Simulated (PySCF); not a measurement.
**Electron correlation in Pa (protactinium, neutral)**

[Rn] 5f1 6d2 7s2, one real determinant (an excited configuration). All numbers are calculated (PySCF 2.14, the spin-free X2C one-electron Hamiltonian (Gaussian nucleus), in cc-pVDZ-X2C (9s8p6d4f1g, 100 functions)). Frozen: [Xe] 4f14 5d10; 13 electrons correlated.

| level | correlation energy (mhartree) |
| --- | --- |
| CCSD | -295.21 |
| (T) | -15.44 |
| CCSD(T) | -310.65 |

Diagnostics: T1 = 0.021, D1 = 0.0945, largest double amplitude 0.061.

Task: Is a single reference adequate?

Result: Yes, within this model without spin-orbit coupling: T1 lies below 0.03 and no double amplitude reaches 0.07.

The reference is one real determinant that mixes LS terms of this configuration.
